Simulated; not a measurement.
The numbers below are computed, except where a source is named.
F3+, configuration 1s1.75 2s2 2p2 3s0.25 (fractional occupations, a model configuration).

Code: a radial shooting solver on a logarithmic mesh with Libxc functionals. Model: scalar-relativistic Kohn-Sham, exchange-only B88, spin-unpolarised, spherical densities, point nucleus.

Energy parts (eV):
total: -2410.941
kinetic: 2415.314
electron-nucleus: -5397.033
Hartree: 777.313
exchange: -206.535

Orbitals (lengths in bohr, moments of r in powers of bohr):
1s: occ. 1.75; eigenvalue (eV) -765.1047; <r> 0.1744
2s: occ. 2; eigenvalue (eV) -95.1153; <r> 0.8570
2p: occ. 2; eigenvalue (eV) -77.2401; <r> 0.7976
3s: occ. 0.25; eigenvalue (eV) -27.6104; <r> 2.474
3p: occ. 0; eigenvalue (eV) -23.3760; <r> 2.614

The highest occupied level is 3s at -27.610 eV. The density falls to 0.001 e/bohr^3 at r = 2.85 bohr.

The run behind this took 0.06 s of wall time on one thread (processor not recorded).
